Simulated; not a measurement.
A set of 12 reactions (group exchange), with CCSD(T)/CBS values in kJ/mol:

| reaction | ΔE |
| --- | --- |
| `C[C](C)([GaH2])CO` + `CC(C)=O` → `C[C](=O)[GaH2]` + `CC(C)(C)CO` | 43.2 |
| `[SiH3]OCS[SiH3]` + `[SiH2]1[SiH2]S1` → `[SiH3][SiH]1[SiH2]S1` + `[SiH3]OCS` | 42.9 |
| `B[SiH](F)CC` + `CC1CC1` → `CC[SiH2]F` + `BC1(C)CC1` | -54.6 |
| `O[Si@@H]1[SiH2][Si@H]1[SiH3]` + `CO[SiH](O)Cl` → `CO[Si](O)([SiH3])Cl` + `O[SiH]1[SiH2][SiH2]1` | 29.1 |
| `[SiH3]CC=[Se]` + `[AlH2][S][SiH3]` → `[SiH3][AlH][S][SiH3]` + `CC=[Se]` | -7.9 |
| `C[CH2][Mg][Br]` + `CC` → `C[CH2][Mg][CH2]C` + HBr | 252.6 |
| `[NH2][Al]([NH2])[F]` + `N=C(O)Br` → `N=[C](O)[Al]([NH2])[NH2]` + `FBr` | 365.7 |
| `N[SiH2][AlH][SeH]` + `CC` → `C[CH2][AlH][SeH]` + `N[SiH3]` | 5.2 |
| `[CH3][Al]([OH])[Se][GaH2]` + `N#C[SiH3]` → `N#C[SiH2][GaH2]` + `[CH3][Al]([OH])[SeH]` | 138.1 |
| `C=[CH][AlH][Cl]` + CH₃OH → `C=CCO` + `[AlH2][Cl]` | 32.9 |
| `CCCCCO` + `CCCC` → `CCCCCCCC` + CH₃OH | 11.9 |
| `BCBCl` + `[SbH3]` → `Cl[BH][SbH2]` + `BC` | 14.3 |

Calculated with an electronic-structure code (gas phase, PBE0-D4/def2-TZVP geometries, no zero-point term in ΔE). CBS: MP2 limit from def2 TZ/QZ plus the TZ coupled-cluster correction, frozen cores. This one scheme is used for every species. DFT in def2-TZVPP. B3LYP here is the variant with VWN-RPA as its local correlation; programs differ in this. Elements past krypton have def2 core potentials. For Br, Ga, Mg, Sb, Se outer-core shells are correlated without core-valence functions, which leaves a few kJ/mol of doubt a bond. Scalar relativity is left out up to krypton. One conformer a species, not always the lowest. Close contacts that the SMILES don't draw, and that count in the energies: O···Ga 2.22 Å in `C[C](C)([GaH2])CO`; Ga···O 2.10 Å in `[CH3][Al]([OH])[Se][GaH2]`.

(1) Give the mean, mean absolute and largest difference (level minus CCSD(T)/CBS, kJ/mol) for: r2SCAN-D4, PBE0-D4, B2PLYP, PBE, B3LYP, HF/def2-TZVPP, SCS-MP2/def2-TZVPP, CCSD/def2-TZVPP, CCSD(T)/def2-TZVPP, HF/def2-QZVPP, MP2/def2-QZVPP, SCS-MP2/def2-QZVPP, HF/CBS(def2), MP2/CBS(def2). (Best estimate.)

The largest T1 diagnostic in the set is 0.017, for `C[C](=O)[GaH2]` (customary mark 0.02).

CCSD(T)/CBS is a level of theory with its own doubt, and the functionals carry their triple-zeta basis error, so these figures describe this set and don't rank the functionals.

Answers

(1) The calculation gave: 
| level | mean | mean absolute | largest |
| --- | --- | --- | --- |
| r2SCAN-D4 | 1.2 | 3.1 | 9.0 |
| PBE0-D4 | -0.9 | 5.3 | 11.5 |
| B2PLYP | 0.2 | 2.9 | 6.4 |
| PBE | -5.0 | 10.5 | -24.7 |
| B3LYP | -2.0 | 6.6 | -18.9 |
| HF/def2-TZVPP | 6.7 | 8.0 | 38.5 |
| SCS-MP2/def2-TZVPP | 2.3 | 4.1 | 8.6 |
| CCSD/def2-TZVPP | 1.1 | 2.0 | 5.5 |
| CCSD(T)/def2-TZVPP | 0.2 | 1.1 | 4.8 |
| HF/def2-QZVPP | 6.2 | 8.1 | 38.4 |
| MP2/def2-QZVPP | 3.4 | 6.6 | 21.3 |
| SCS-MP2/def2-QZVPP | 2.0 | 4.0 | 9.2 |
| HF/CBS(def2) | 6.1 | 8.1 | 38.4 |
| MP2/CBS(def2) | 3.5 | 7.1 | 22.4 |

Wall times of runs on species here (2 to 26 atoms): PBE0-D4/def2-TZVPP single point (46 runs), 0.35 to 7.5 s each on 2 to 6 threads, plus one NVIDIA H100 GPU for 7 of the runs; r2SCAN-D4/def2-TZVPP single point (46 runs), 0.75 to 12 s each on 2 to 6 threads, plus one NVIDIA H100 GPU for 7 of the runs; MP2/def2-QZVPP single point (35 runs), 3.5 to 46 s each on 2 to 6 threads, plus one NVIDIA H100 GPU for 9 of the runs; PBE0-D4/def2-TZVP relaxation (46 runs), 1.8 s to 2.6 min each on 2 to 6 threads, plus one NVIDIA H100 GPU for 9 of the runs; CCSD(T)/def2-TZVPP single point (46 runs), 0.85 s to 18 min each on 2 to 6 threads, plus one NVIDIA H100 GPU for 11 of the runs; PBE0-D4/def2-TZVP vibrational analysis (35 runs), 2.9 s to 5 min each on 2 to 4 threads, plus one NVIDIA H100 GPU for 3 of the runs. They ran on various AMD EPYC, Arm Neoverse and Intel Xeon processors (where recorded). Some hosts and some GPUs were shared, and the program was a development build.
